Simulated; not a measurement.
The mendelevium ion Md5+, configuration [Rn] 5f10 (the NIST ground configuration).

All-electron calculation, non-relativistic Kohn-Sham, TPSS, spin-polarised, spherical densities, point nucleus; open shells are filled with parallel spins first (spin-orbit coupling, left out, can overturn this in heavy ions); meta-GGA in the generalised Kohn-Sham scheme; relativity is left out, which matters for an element this heavy. Program: a radial shooting solver on a logarithmic mesh with Libxc functionals.

Energy parts (Ry):
total: -64057.5179
kinetic: 64046.0678
electron-nucleus: -151552.1646
Hartree: 24458.1411
exchange-correlation: -1009.5622

Orbitals (lengths in bohr, moments of r in powers of bohr):
orbital  occ.  eigenvalue (Ry)   <1/r>
1s up       1        -8972.035   100.5
1s down     1        -8972.035   100.5
2s up       1        -1589.489   23.92
2s down     1        -1589.486   23.92
2p up       3        -1542.525   23.96
2p down     3        -1542.523   23.96
3s up       1        -416.4687   9.499
3s down     1        -416.4003   9.500
3p up       3        -393.0766   9.467
3p down     3        -393.0142   9.468
3d up       5        -349.5178   9.428
3d down     5        -349.4717   9.429
4s up       1        -113.7094   4.387
4s down     1        -113.6926   4.387
4p up       3        -102.5371   4.315
4p down     3        -102.5165   4.315
4d up       5        -81.66617   4.177
4d down     5        -81.63582   4.177
4f up       7        -52.51587   3.974
4f down     7        -52.46075   3.974
5s up       1        -28.78889   2.095
5s down     1        -28.58601   2.099
5p up       3        -24.19207   2.010
5p down     3        -23.98056   2.013
5d up       5        -16.00036   1.822
5d down     5        -15.77446   1.824
5f up       7         -6.11062   1.423
5f down     3         -5.88892   1.416
6s up       1         -7.31034  0.9259
6s down     1         -7.19829  0.9155
6p up       3         -5.89598  0.8439
6p down     3         -5.80695  0.8337
6d up       0         -3.70441  0.6693
6d down     0         -3.65575  0.6604
7s up       0         -2.87079  0.4427
7s down     0         -2.84759  0.4394

The highest occupied level is 6p down at -79.008 eV. The electron density at the nucleus is 7.462e+05 e/bohr^3. The density falls to 0.001 e/bohr^3 at r = 3.10 bohr. Spin moment in Bohr magnetons: 4. The spin density at the nucleus is 0.152 e/bohr^3 (1s 0.005, 2s -0.326, 3s -1.277, 4s 0.139, 5s -2.549, 6s 4.160).

Run time: the run behind this took 0.29 s of wall time on one thread (processor not recorded).
